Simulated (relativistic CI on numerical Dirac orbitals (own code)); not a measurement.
**Sensitivity of the levels of Am XXXVII to α**

Method of calculation: Dirac-Coulomb-Breit CI, separate exchange-only KLI orbitals for each configuration, derivatives by finite differences, unscaled Slater integrals, QED left out (own radial code, finite nucleus).

Configuration list (outside the closed core [Ar] 3d10 4s2): 4p6 4d10 4f13, 4p6 4d10 4f12 5s, 4p6 4d9 4f14, 4p6 4d10 4f11 5s2, 4p6 4d10 4f12 5p, 4p5 4d10 4f14, 4p6 4d10 4f12 5d, 4p6 4d9 4f13 5s. Levels of other configurations are missing.

With x = (α/α₀)² − 1 an excitation energy changes as ω = ω₀ + qx; K = 2q/ω₀ is the relative enhancement. Terms are leading LS components, so labels can repeat.

Lowest level 4p6 4d10 4f13 2F°_7/2.

| Level | ω₀ (cm⁻¹) | q (cm⁻¹) |
| --- | --- | --- |
| 4p6 4d10 4f13 2F°_5/2 | 113442 | 104800 |
| 4p6 4d10 4f12 5s 4H_13/2 | 1683482 | -1.718e+06 |
| 4p6 4d10 4f12 5s 2H_11/2 | 1697171 | -1.712e+06 |
| 4p6 4d10 4f12 5s 4F_9/2 | 1700656 | -1.719e+06 |
| 4p6 4d10 4f12 5s 2G_7/2 | 1709290 | -1.715e+06 |
| 4p6 4d10 4f12 5s 2D_5/2 | 1752477 | -1.713e+06 |
| 4p6 4d10 4f12 5s 2D_3/2 | 1753800 | -1.709e+06 |
| 4p6 4d10 4f12 5s 4H_9/2 | 1797993 | -1.612e+06 |
| 4p6 4d10 4f12 5s 4H_11/2 | 1798015 | -1.612e+06 |
| 4p6 4d10 4f12 5s 4F_7/2 | 1811964 | -1.612e+06 |
| 4p6 4d10 4f12 5s 2G_9/2 | 1816084 | -1.611e+06 |
| 4p6 4d10 4f12 5s 4F_5/2 | 1821272 | -1.611e+06 |
| 4p6 4d10 4f12 5s 2F_7/2 | 1823100 | -1.608e+06 |
| 4p6 4d10 4f12 5s 4P_1/2 | 1831271 | -1.702e+06 |
| 4p6 4d10 4f12 5s 4P_5/2 | 1862738 | -1.609e+06 |
| 4p6 4d10 4f12 5s 4F_3/2 | 1865615 | -1.608e+06 |
| 4p6 4d10 4f12 5s 2I_13/2 | 1875221 | -1.618e+06 |
| 4p6 4d10 4f12 5s 2I_11/2 | 1876464 | -1.616e+06 |
| 4p6 4d10 4f12 5s 4P_3/2 | 1892236 | -1.609e+06 |
| 4p6 4d10 4f12 5s 2P_1/2 | 1902310 | -1.607e+06 |
| 4p6 4d10 4f12 5s 4H_7/2 | 1917004 | -1.508e+06 |
| 4p6 4d10 4f12 5s 2H_9/2 | 1924646 | -1.504e+06 |
| 4p6 4d10 4f12 5s 2D_5/2 | 1967344 | -1.509e+06 |

At this charge energies of transitions that change n are usually good to better than 1 %, and those within a shell (Δn = 0) to a few per cent. Terms inside the open d or f shell come out too wide with unscaled integrals, by 10 to 20 % near the neutral atom and by less at high charge.

(1) Which transition from the lowest level has the largest |K|?

## Answers

(1) 4p6 4d10 4f12 5s 4H_13/2 at 1683482 cm⁻¹, K = -2.04.
